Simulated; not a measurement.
Two members of one family ((X3Sn)2Y), computed with an electronic-structure code in the gas phase; def2 core potentials for Sn, no spin–orbit coupling. The two geometries come from different levels. Binding counts from free atoms in the multiplicity of their measured ground term, without zero-point energy. The structures are stationary points that may keep the symmetry of their start.

First: (H3Sn)2NH (singlet, charge 0, r2SCAN-D4/def2-SVP geometry).

```tsv
atom	x (Å)	y (Å)	z (Å)
Sn1	-1.350	-1.202	0.233
H2	-2.504	-0.748	-0.965
H3	-0.335	-2.442	-0.369
H4	-2.163	-1.672	1.668
N5	-0.090	0.330	0.742
Sn6	1.437	1.040	-0.420
H7	0.891	2.101	-1.666
H8	2.518	1.881	0.612
H9	2.157	-0.354	-1.103
H10	-0.562	1.067	1.268
```

```
              level  HOMO (eV)  LUMO (eV)  gap (eV)  binding per atom (eV)
    PBE-D4/def2-SVP      -5.35      -1.22      4.12                   2.50
revPBE-D4/def2-TZVP      -5.50      -1.42      4.08                   2.47
  BLYP-D4/def2-TZVP      -5.42      -1.46      3.97                   2.52
r2SCAN-D4/def2-TZVP      -5.82      -1.18      4.63                   2.52
  ωB97M-V/def2-TZVP      -9.13       0.78      9.90                   2.55
```

Second: (H3Sn)2CH2 (singlet, charge 0, PBE0-D4/def2-SVP geometry).

```xyz
11

Sn   -0.7973   -0.0945    1.6473
H    -2.0995   -1.0046    2.2995
H     0.6592   -0.5580    2.4259
H    -1.0764    1.5751    1.9208
C    -0.6252   -0.4456   -0.4722
Sn    1.1615    0.3534   -1.3726
H     1.3993    1.9686   -0.8422
H     1.0251    0.3371   -3.0842
H     2.5078   -0.5980   -0.8982
H    -1.5016   -0.0021   -0.9696
H    -0.6528   -1.5315   -0.6543
```

Question: Estimate the same table for the second.

Answer: 
```json
{"level": "PBE-D4/def2-SVP", "HOMO (eV)": "-6.84", "LUMO (eV)": "-0.69", "gap (eV)": "6.14", "binding per atom (eV)": "2.73"}
{"level": "revPBE-D4/def2-TZVP", "HOMO (eV)": "-6.83", "LUMO (eV)": "-0.93", "gap (eV)": "5.90", "binding per atom (eV)": "2.69"}
{"level": "BLYP-D4/def2-TZVP", "HOMO (eV)": "-6.73", "LUMO (eV)": "-0.96", "gap (eV)": "5.77", "binding per atom (eV)": "2.72"}
{"level": "r2SCAN-D4/def2-TZVP", "HOMO (eV)": "-7.11", "LUMO (eV)": "-0.63", "gap (eV)": "6.48", "binding per atom (eV)": "2.76"}
{"level": "ωB97M-V/def2-TZVP", "HOMO (eV)": "-10.06", "LUMO (eV)": "1.08", "gap (eV)": "11.14", "binding per atom (eV)": "2.77"}
```

Time and hardware: 18 timed runs behind this (inputs of 10 to 11 atoms) took 1.1 to 69 s of wall time each (median 6.5 s), on 4 threads of Intel Xeon at 2.5 GHz or Intel Xeon at 2.7 GHz. Among them: PBE-D4/def2-SVP single point (2 runs, 10 to 11 atoms), 1.1 to 2.8 s each; BLYP-D4/def2-TZVP single point (2 runs, 10 to 11 atoms), 1.9 to 4.1 s each; PBE0-D4/def2-TZVP single point (2 runs, 10 to 11 atoms), 2.6 to 8.5 s each; r2SCAN-D4/def2-TZVP single point (6 runs, 10 to 11 atoms), 2.9 to 12 s each; PBE0-D4/def2-SVP relaxation (11 atoms), 19 s; r2SCAN-D4/def2-SVP relaxation (10 atoms), 69 s. Each time covers all that its run computed. The hosts were shared with other jobs. The program was a development build.
